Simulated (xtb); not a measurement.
xtb input:

```bash
xtb mol.xyz --gfn 2 --sp --chrg 0 --uhf 2
```
mol.xyz:
```
2

Ag    -0.00000000    -0.00000000    -0.32092593
F      0.00000000     0.00000000     1.67594652
```

Problem. Predict the final energy.

Solution. -8.51011 Eh (GFN2-xTB).
